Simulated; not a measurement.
## Which isomer of CH3F2OSi gives these data?

These gas-phase data were calculated for one isomer of CH3F2OSi at B3LYP-D3(BJ)/def2-SVP (harmonic, unscaled wavenumbers; equilibrium rotational constants with average atomic masses):

```
rotational constants            : 6.734, 3.022, 2.245 GHz
all wavenumbers above 1500 cm⁻¹ : 3126, 3096, 3016
```

Candidates:

(1) `[CH2]O[SiH](F)F`, a doublet
(2) `[CH2][Si](O)(F)F`, a doublet
(3) `CO[Si](F)F`, a doublet

Which candidate do the data belong to?

Candidate (3). No mode falls between 3300 and 4000 cm⁻¹, where the O–H stretch of (2) would stand. 3 modes lie between 2750 and 3290 cm⁻¹, one for each C–H bond, while (1) has 2.

The same quantities for all candidates:

```tsv
	rotational constants (GHz)	wavenumbers above 1500 cm⁻¹	E above the lowest, B3LYP-D3(BJ)/def2-SVP (kcal/mol)
(1)	5.891, 3.268, 2.585	3283, 3129, 2381	17.1
(2)	3.953, 3.771, 3.632	3881, 3251, 3145	0.0
(3)	6.734, 3.022, 2.245	3126, 3096, 3016	16.7
```

Harmonic stretches to hydrogen usually lie a few per cent above observed fundamentals. Each candidate is one conformer. Open shells are spin-unrestricted. Programs: an electronic-structure code.

Run times: 7 timed runs behind this (inputs of 8 atoms) needed 30 to 86 s of wall time each (median 82 s), on 2 threads of Arm Neoverse V2. Launch command: `dft run input.yaml --threads 2 --pin off --max-ram 4350MiB --events-out events.jsonl --progress --plain --runs-dir runs`. The hosts were shared, and the program was a development build.
